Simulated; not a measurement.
Reactions of C$_{2}$H$_{8}$GeO, SMILES `CC[O][GeH3]`.

Program: an electronic-structure code. Geometries: PBE0-D4/def2-TZVP. ΔE: electronic, gas phase. CCSD(T)/CBS adds triple-zeta CCSD(T) − MP2 to the extrapolated MP2 energy (def2 sets, frozen cores). This one scheme is used for every species. For Ge, Se outer-core shells are correlated without core-valence functions, which leaves a few kJ/mol of doubt a bond. Scalar relativity is left out up to krypton. One conformer a species, not always the lowest.

**Question.** Order these by ΔE at CCSD(T)/CBS, lowest first. (Estimate.)
A. `CC[O][GeH3]` + `F[C@H]1O[Si@H]1[SiH3]` → `F[C@H]1O[Si@H]1[GeH3]` + `CCO[SiH3]`
B. `CC[O][GeH3]` + `OCF` → `COCF` + `C[O][GeH3]`
C. `CC[O][GeH3]` + `C[SeH]` → `C[Se][GeH3]` + `CCO`
D. `CC[O][GeH3]` + `C#CO` → `C#COCC` + `[OH][GeH3]`
E. `CC[O][GeH3]` + `C[B](C)[AlH2]` → `C[B]([AlH2])[GeH3]` + `CCOC`
F. `CC[O][GeH3]` + `C1=CC1` → `[GeH3][C]1=CC1` + `CCO`
G. `CC[O][GeH3]` + `F[SiH]1CN1` → `F[SiH]1C[N]1[GeH3]` + `CCO`
H. `CC[O][GeH3]` + `[SiH3]C1O[SiH2]O1` → `[GeH3][CH]1O[SiH2]O1` + `CCO[SiH3]`

**Answer.** A (-0.84 eV), H (-0.62 eV), C (-0.35 eV), D (-0.15 eV), G (-0.02 eV), F (+0.13 eV), B (+0.59 eV), E (+1.07 eV).

Largest T1 diagnostic: 0.016, for `F[C@H]1O[Si@H]1[SiH3]`.

Wall-clock times of runs on species here (5 to 12 atoms): PBE0-D4/def2-TZVP relaxation (22 runs), 1.4 to 77 s each; PBE0-D4/def2-TZVP vibrational analysis (15 runs), 9.5 s to 5.2 min each. They ran on 2 to 4 threads of various AMD EPYC, Arm Neoverse and Intel Xeon processors (where recorded). Some hosts were shared with other jobs. The program was a development build.
